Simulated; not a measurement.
CH₄F₂Sn, SMILES `F[CH2][SnH2][F]`. Total charge 0; spin multiplicity 1. Sn: def2 effective core potential.

```xyz
8

F    -0.082   -1.361   -1.605
C    -0.396   -1.045   -0.292
Sn    0.379    0.918    0.175
F    -0.175    1.159    2.009
H    -1.482   -1.063   -0.175
H     0.046   -1.795    0.367
H     2.079    1.005    0.207
H    -0.369    2.182   -0.687
```

Question: List the harmonic frequencies (cm⁻¹, unscaled) at PBE0-D4/def2-TZVP. (Best estimate.)

Answer: The calculation gave: 27, 101, 235, 366, 499, 546, 602, 642, 695, 769, 1059, 1241, 1279, 1470, 1961, 1970, 3068, 3134.

Question: Is this a minimum?

Answer: Yes, all 18 modes are real.

Question: Give the ideal-gas thermochemistry at 298.15 K and 1 bar (rigid rotor, harmonic oscillator; point group Cs, symmetry number 1).

Answer: Zero-point energy 117.6 kJ/mol; H(298) − E = 136.6 kJ/mol; entropy 347.8 J/(mol·K), of which translation 173.1, rotation 111.1, vibration 63.6; G(298) − E = 32.9 kJ/mol. Modes under 100 cm⁻¹ are hindered rotations or soft bends, so the harmonic entropy is rough.

Question: And at 400, 500, 600, 800 and 1000 K?

Answer: 
| T (K) | H − E (kJ/mol) | S (J/mol/K) | G − E (kJ/mol) |
| --- | --- | --- | --- |
| 400 | 146.7 | 376.9 | -4.0 |
| 500 | 158.0 | 401.9 | -43.0 |
| 600 | 170.3 | 424.3 | -84.3 |
| 800 | 197.2 | 463.0 | -173.2 |
| 1000 | 226.5 | 495.7 | -269.1 |

Question: Rotational constants (cm⁻¹)?

Answer: 0.3114, 0.07263, 0.06134.

Wall-clock times of runs on this molecule (8 atoms): PBE0-D4/def2-TZVP relaxation, 44 s; PBE0-D4/def2-TZVP vibrational analysis, 53 s. They ran on 2 threads of AMD EPYC 9B45. The hosts were shared, so the times are rough. The program was a development build.
